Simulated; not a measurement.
## Abstraction of Cl: C4H9Cl + CHBrCl → C4H9 + CHBrCl2

Species: C4H9Cl (2-chlorobutane) `CCC(C)Cl`, singlet; CHBrCl `Cl[CH]Br`, doublet; C4H9 (2-butyl radical) `C[CH]CC`, doublet; CHBrCl2 `ClC(Cl)Br`, singlet. A radical takes Cl: the energy is the difference in strength between two C–Cl bonds in different surroundings.

Shapes, held fixed at every level: PBE0-D4/def2-TZVP. Flexible molecules stand in one conformer, not always the lowest. Programs: an electronic-structure code. The zero-point and thermal change to 298 K, harmonic and unscaled (PBE0-D4/def2-TZVP), is -4.4 kJ/mol.

| level | kind | ΔH(298 K) (kJ/mol) | less CCSD(T)/def2-TZVPP | core time (sum over the molecules) |
| --- | --- | --- | --- | --- |
| MP2/def2-TZVPP | perturbation theory | +45.6 | -3.5 | – |
| HF/def2-SVP | Hartree–Fock | +49.0 | -0.1 | – |
| SPW92/def2-TZVPP | LDA | +50.2 | +1.1 | 22 s |
| PBE-D4/def2-TZVPP | GGA | +43.0 | -6.1 | 41 s |
| r2SCAN-D4/def2-TZVPP | meta-GGA | +44.3 | -4.8 | 74 s |
| PBE0-D4/def2-TZVPP | global hybrid | +45.4 | -3.7 | 47 s |
| r2SCAN0-D4/def2-TZVPP | global hybrid | +46.7 | -2.4 | 88 s |
| CCSD(T)/def2-TZVPP | coupled cluster or CI | +49.1 | 0.0 | 2 h |

The highest level, CCSD(T)/def2-TZVPP, gives ΔH(298 K) = +49.1 kJ/mol; the levels span +43.0 to +50.2. The column of differences is taken from that level and isn't an error. No measured value is set beside it here. Open shells run unrestricted. Relativity is left out for Br. Outer-core shells of Br are correlated in most correlated rows, in sets that cover them unevenly. Core time is wall time times threads, on shared x86 and Arm servers, and rough.

Run times: 32 timed runs behind this (inputs of 4 to 14 atoms) took 1.2 s to 24 min of wall time each (median 4.9 s), on 2 to 4 threads of Arm Neoverse V1 or Arm Neoverse V2 (where recorded). Of these: PBE-D4/def2-TZVPP single point (4 runs), 1.6 to 3.9 s each; CCSD(T)/def2-TZVPP single point (4 runs), 15 s to 24 min each. Each time covers all that its run computed. Some hosts were shared, so the times are rough. The program was a development build.
